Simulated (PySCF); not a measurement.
CH$_{2}$NO, charge -1, singlet, at a GFN2-xTB geometry (a state made from the parent by changing its charge); DF-HF/6-311++G** (PySCF).

The PySCF input:
```python
from pyscf import gto, scf
import numpy

mol = gto.M(
    atom='''
N     0.894618   -0.770007   -0.053852
C    -0.274141   -0.220657    0.049682
O    -0.643587    0.970864    0.008445
H     1.606458   -0.039875   -0.194280
H    -1.075245   -1.013047    0.205591
''',
    basis='6-311++g**',
    charge=-1,
    spin=0,
    verbose=4,
)
print('smallest overlap eigenvalue', numpy.linalg.eigvalsh(mol.intor('int1e_ovlp'))[0])

mf = scf.RHF(mol)
mf = mf.density_fit(auxbasis='def2-universal-jkfit')
mf = scf.addons.remove_linear_dep_(mf, threshold=1e-2, lindep=1e-2)
mf.kernel()
mf.analyze()
```

It wrote (shortened):

```
PySCF version 2.14.0

[INPUT] verbose = 4
[INPUT] num. atoms = 5
[INPUT] num. electrons = 24
[INPUT] charge = -1
[INPUT] spin (= nelec alpha-beta = 2S) = 0
[INPUT] symmetry False subgroup None
[INPUT] Mole.unit = angstrom
[INPUT] Symbol           X                Y                Z      unit          X                Y                Z       unit  Magmom
[...]
nuclear repulsion = 64.1336816274904
number of shells = 40
number of NR pGTOs = 123
number of NR cGTOs = 80
basis = 6-311++g**
ecp = {}
input.py:21: DeprecationWarning: remove_linear_dep_ is deprecated and will be removed in a future release. Linear dependency handling is now built into the SCF procedure by default. Linear dependency removal can be controlled using the following settings:
  pyscf.scf.hf.remove_overlap_zero_eigenvalue = True
  pyscf.scf.hf.overlap_zero_eigenvalue_threshold = 1e-6

  mf = scf.addons.remove_linear_dep_(mf, threshold=1e-2, lindep=1e-2)
smallest overlap eigenvalue 0.001089618550454041
Applying remove_linear_dep_ on SCF object.
Using canonical orthogonalization with threshold 0.01

******** <class 'pyscf.df.df_jk.DFRHF'> ********
method = DFRHF
initial guess = minao
damping factor = 0
level_shift factor = 0
DIIS = <class 'pyscf.scf.diis.CDIIS'>
diis_start_cycle = 1
diis_space = 8
diis_damp = 0
SCF conv_tol = 1e-09
SCF conv_tol_grad = None
SCF max_cycles = 50
direct_scf = False
Set gradient conv threshold to 3.16228e-05
Initial guess from minao.
******** <class 'pyscf.df.df.DF'> ********
auxbasis = def2-universal-jkfit
init E= -168.645407089992
[...]
cycle= 1 E= -168.278661933206  delta_E= 0.367  |g|= 0.714  |ddm|= 1.98
[...]
cycle= 2 E= -168.338573632413  delta_E= -0.0599  |g|= 0.529  |ddm|= 0.675
[...]
cycle= 3 E= -168.385412219145  delta_E= -0.0468  |g|= 0.0558  |ddm|= 0.274
[...]
cycle= 4 E= -168.38621392458  delta_E= -0.000802  |g|= 0.0297  |ddm|= 0.0524
[...]
cycle= 5 E= -168.386436572507  delta_E= -0.000223  |g|= 0.00477  |ddm|= 0.0238
[...]
cycle= 6 E= -168.386449294357  delta_E= -1.27e-05  |g|= 0.00157  |ddm|= 0.00852
[...]
cycle= 7 E= -168.386449962106  delta_E= -6.68e-07  |g|= 0.00134  |ddm|= 0.0032
[...]
cycle= 8 E= -168.386449959414  delta_E= 2.69e-09  |g|= 0.00131  |ddm|= 0.000597
[...]
cycle= 9 E= -168.386449939942  delta_E= 1.95e-08  |g|= 0.00121  |ddm|= 0.00114
[...]
cycle= 10 E= -168.386449944121  delta_E= -4.18e-09  |g|= 0.00125  |ddm|= 0.000403
[...]
cycle= 11 E= -168.386449871145  delta_E= 7.3e-08  |g|= 0.00128  |ddm|= 0.000834
[...]
cycle= 12 E= -168.386449236823  delta_E= 6.34e-07  |g|= 0.00191  |ddm|= 0.00244
[...]
cycle= 13 E= -168.386450000912  delta_E= -7.64e-07  |g|= 0.00136  |ddm|= 0.00184
[...]
cycle= 14 E= -168.386450074375  delta_E= -7.35e-08  |g|= 0.00123  |ddm|= 0.000381
[...]
cycle= 15 E= -168.386449532594  delta_E= 5.42e-07  |g|= 0.00166  |ddm|= 0.00119
[...]
cycle= 16 E= -168.38644928016  delta_E= 2.52e-07  |g|= 0.00178  |ddm|= 0.000643
[...]
cycle= 17 E= -168.386448983691  delta_E= 2.96e-07  |g|= 0.00179  |ddm|= 0.001
[...]
cycle= 18 E= -168.38644896009  delta_E= 2.36e-08  |g|= 0.00201  |ddm|= 0.00284
[...]
cycle= 19 E= -168.386450015483  delta_E= -1.06e-06  |g|= 0.000946  |ddm|= 0.0036
[...]
cycle= 20 E= -168.386449570708  delta_E= 4.45e-07  |g|= 0.00119  |ddm|= 0.000918
[...]
cycle= 21 E= -168.386448466088  delta_E= 1.1e-06  |g|= 0.00217  |ddm|= 0.00426
[...]
cycle= 22 E= -168.386448993078  delta_E= -5.27e-07  |g|= 0.00171  |ddm|= 0.00283
[...]
cycle= 23 E= -168.386449230479  delta_E= -2.37e-07  |g|= 0.00148  |ddm|= 0.0014
[...]
cycle= 24 E= -168.386448254102  delta_E= 9.76e-07  |g|= 0.00218  |ddm|= 0.00155
[...]
cycle= 25 E= -168.386447729311  delta_E= 5.25e-07  |g|= 0.00228  |ddm|= 0.00141
[...]
cycle= 26 E= -168.386446748193  delta_E= 9.81e-07  |g|= 0.00221  |ddm|= 0.00256
[...]
cycle= 27 E= -168.386447114152  delta_E= -3.66e-07  |g|= 0.00252  |ddm|= 0.00318
[...]
cycle= 28 E= -168.386448923478  delta_E= -1.81e-06  |g|= 0.0016  |ddm|= 0.00225
[...]
cycle= 29 E= -168.386449556998  delta_E= -6.34e-07  |g|= 0.00128  |ddm|= 0.00151
[...]
cycle= 30 E= -168.386448224396  delta_E= 1.33e-06  |g|= 0.00205  |ddm|= 0.0024
[...]
cycle= 31 E= -168.386448530967  delta_E= -3.07e-07  |g|= 0.00175  |ddm|= 0.00198
[...]
cycle= 32 E= -168.386448408341  delta_E= 1.23e-07  |g|= 0.00178  |ddm|= 0.00203
[...]
cycle= 33 E= -168.386448137046  delta_E= 2.71e-07  |g|= 0.00203  |ddm|= 0.000563
[...]
cycle= 34 E= -168.386448653466  delta_E= -5.16e-07  |g|= 0.00167  |ddm|= 0.00124
[...]
cycle= 35 E= -168.386449020065  delta_E= -3.67e-07  |g|= 0.00153  |ddm|= 0.00128
[...]
cycle= 36 E= -168.38644904475  delta_E= -2.47e-08  |g|= 0.00154  |ddm|= 0.000343
[...]
cycle= 37 E= -168.386447312464  delta_E= 1.73e-06  |g|= 0.002  |ddm|= 0.00471
[...]
cycle= 38 E= -168.386448119675  delta_E= -8.07e-07  |g|= 0.00175  |ddm|= 0.00141
[...]
cycle= 39 E= -168.386447033581  delta_E= 1.09e-06  |g|= 0.00218  |ddm|= 0.00274
[...]
cycle= 40 E= -168.386444889468  delta_E= 2.14e-06  |g|= 0.00262  |ddm|= 0.0025
[...]
cycle= 41 E= -168.386447916376  delta_E= -3.03e-06  |g|= 0.00209  |ddm|= 0.00262
[...]
cycle= 42 E= -168.386448368142  delta_E= -4.52e-07  |g|= 0.00183  |ddm|= 0.00141
[...]
cycle= 43 E= -168.386448499201  delta_E= -1.31e-07  |g|= 0.00177  |ddm|= 0.000544
[...]
cycle= 44 E= -168.386448450999  delta_E= 4.82e-08  |g|= 0.00179  |ddm|= 0.000235
[...]
cycle= 45 E= -168.386447414921  delta_E= 1.04e-06  |g|= 0.00193  |ddm|= 0.00495
[...]
cycle= 46 E= -168.386444115624  delta_E= 3.3e-06  |g|= 0.00276  |ddm|= 0.00356
[...]
cycle= 47 E= -168.386444307295  delta_E= -1.92e-07  |g|= 0.0027  |ddm|= 0.000518
[...]
cycle= 48 E= -168.386442970049  delta_E= 1.34e-06  |g|= 0.00288  |ddm|= 0.00245
[...]
cycle= 49 E= -168.386448389121  delta_E= -5.42e-06  |g|= 0.00183  |ddm|= 0.0044
[...]
cycle= 50 E= -168.386448177371  delta_E= 2.12e-07  |g|= 0.00193  |ddm|= 0.000523
SCF not converged.
SCF energy = -168.386448177371
**** SCF Summaries ****
Total Energy =                        -168.386448177370966
Nuclear Repulsion Energy =              64.133681627490432
One-electron Energy =                 -363.205045283909044
Two-electron Energy =                  130.684915479047646
Two-electron Coulomb Energy =          151.624477641005228
DFT Exchange-Correlation Energy =      -20.939562161957582
HOMO-LUMO gap [eV] =                     9.418613734976745
**** MO energy ****
[...]
 ** Mulliken pop on meta-lowdin orthogonal AOs  **
 ** Mulliken pop  **
 ** Mulliken atomic charges  **
charge of    0N =     -0.74197
charge of    1C =      0.37557
charge of    2O =     -0.76951
charge of    3H =      0.14971
charge of    4H =     -0.01380

WARN: System has nonzero charge -1; the dipole moment is origin-dependent.
Location of origin: [0. 0. 0.]

Dipole moment(X, Y, Z, Debye): -0.20568, -0.13309,  0.03492
```

Convergence was not reached.
